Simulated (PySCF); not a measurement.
**Electron correlation in Fr⁻ (francium, charge -1)**

Starting occupation: [Rn] 7s2. All numbers are calculated (PySCF 2.14, X2C-1e with screened-nucleus spin-orbit coupling, Gaussian nucleus, in dyall-v3z with one added diffuse shell each of s, p, d, f type (35s31p20d13f, 319 functions)). Frozen: [Xe] 4f14; 20 electrons correlated; the 292 highest virtual spinors left out.

MP2 pair energies summed by pair of shells (mhartree):

| pair | energy | share (%) |
| --- | --- | --- |
| 5d3/2-5d5/2 | -134.29 | 21.2 |
| 5d5/2-5d5/2 | -98.26 | 15.5 |
| 5d5/2-6p3/2 | -56.54 | 8.9 |
| 6p3/2-6p3/2 | -45.89 | 7.2 |
| 5d3/2-5d3/2 | -43.04 | 6.8 |
| 6p1/2-6p3/2 | -40.57 | 6.4 |
| 5d3/2-6p3/2 | -34.40 | 5.4 |
| 5d5/2-6p1/2 | -32.01 | 5.0 |
| 5d5/2-6s1/2 | -27.96 | 4.4 |
| 5d3/2-6p1/2 | -21.64 | 3.4 |
| 6p3/2-6s1/2 | -20.50 | 3.2 |
| 5d3/2-6s1/2 | -18.00 | 2.8 |
| 6p3/2-7s1/2 | -13.48 | 2.1 |
| 7s1/2-7s1/2 | -12.00 | 1.9 |
| 6p1/2-6p1/2 | -10.55 | 1.7 |
| 6p1/2-6s1/2 | -10.30 | 1.6 |
| 6s1/2-6s1/2 | -5.49 | 0.9 |
| 6p1/2-7s1/2 | -4.35 | 0.7 |
| 5d5/2-7s1/2 | -2.46 | 0.4 |
| 5d3/2-7s1/2 | -1.53 | 0.2 |
| 6s1/2-7s1/2 | -0.80 | 0.1 |

Total MP2 correlation energy: -634.06 mhartree.

The virtual space was cut to 102 spinors, which keep -602.84 of the -634.06 mhartree of MP2 correlation.

```json
{"level": "CCSD", "correlation energy (mhartree)": "-557.11"}
{"level": "(T)", "correlation energy (mhartree)": "-11.56"}
{"level": "CCSD(T)", "correlation energy (mhartree)": "-568.67"}
```

Diagnostics: T1 = 0.033, largest double amplitude 0.144.

Q: Is a single reference adequate?

A: Not fully. T1 exceeds 0.03, a sign that the reference determinant is poor.

The coupled-cluster values are those of the cut space; adding the MP2 remainder, -31.22 mhartree, estimates the full space.

This basis was not built for core-valence correlation, so the inner-shell part is incomplete.

Timing: of two timed runs behind this, the shorter took 48 s of wall time and the longer 16 min, on 8 threads of Arm Neoverse V2. The hosts were shared, so the times are rough. Work shared with other runs, such as the integrals, isn't counted.
